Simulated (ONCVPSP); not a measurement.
## What the settings do to the ONCV potential of antimony (Sb)

Base potential:

* Element: antimony
* Generator: ONCVPSP 4.0.1
* Type: optimised norm-conserving Vanderbilt (ONCV)
* Functional: PW91
* Relativity: scalar-relativistic
* Frozen core: [Kr] 4d10
* Valence charge: 5
* Reference configuration: 5s2 5p2 (charge +1)
* Partial waves: 5s: rc 1.75 bohr, ncon 5, nbas 9, qcut 4.5 1/bohr, 1 projector; 5p: rc 1.85 bohr, ncon 3, nbas 7, qcut 5.1 1/bohr, 2 projectors, debl 3 Ha
* Local potential: polynomial inside 1.20 bohr (lpopt 5, dvloc0 -1 Ha)
* Core correction: Teter function, fcfact 5.5, rcfact 1.4

Cutoffs, loose and tight: the cutoffs (Ha) at which the residual kinetic energy of the hardest occupied pseudo-wave falls to 1 and 0.1 mHa per electron. They do not see the model core or the augmentation charge, which bear on the density cutoff. Test errors are all-electron minus pseudo excitation energies from the reference, over the configurations 5s2 5p3; 5s2 5p1; 5s2 5p0; 5s1 5p4. A dash means not determined; rows that change the core or the reference have their own tests.

A true bound ghost makes a file unfit for plane-wave use even where its test errors are small: the radial tests pick states by their node count and pass the ghost by.

| change | outcome | cutoff, loose | cutoff, tight | bound ghosts | GHOST(+) flags above zero | largest test error (meV) |
| --- | --- | --- | --- | --- | --- | --- |
| base | generated | 35 Ha | 71 Ha | s | p | -261 |
| s: qcut 5.2 | failed: ERROR pspot: first pseudo wave function has node, program will stop | – | – | – | – | – |
| s: qcut 5.7 | failed: ERROR pspot: first pseudo wave function has node, program will stop | – | – | – | – | – |
| s: qcut 6.5 | failed: ERROR pspot: first pseudo wave function has node, program will stop | – | – | – | – | – |

What comes out with this change to the base: s: qcut 2.8?

outcome: generated; cutoff, loose: 22 Ha; cutoff, tight: 61 Ha; bound ghosts: s; GHOST(+) flags above zero: p; largest test error (meV): -262.

What comes out with this change to the base: s: qcut 3.7?

outcome: generated; cutoff, loose: 36 Ha; cutoff, tight: 71 Ha; bound ghosts: s; GHOST(+) flags above zero: p; largest test error (meV): -261.

Reading the sweep of the qcut of the s channel (base included, trends over the rows without a ghost): Bound ghosts are found at 2.8, 3.7, 4.5 1/bohr. Every judged row has one, so this setting neither creates nor removes them. The generation fails at 5.2, 5.7, 6.5 1/bohr.

Cost: 6 timed runs behind this (3 unconverged or failed) lasted 0.21 to 2.8 s of wall time each (median 1.5 s), on one thread (processor not recorded).
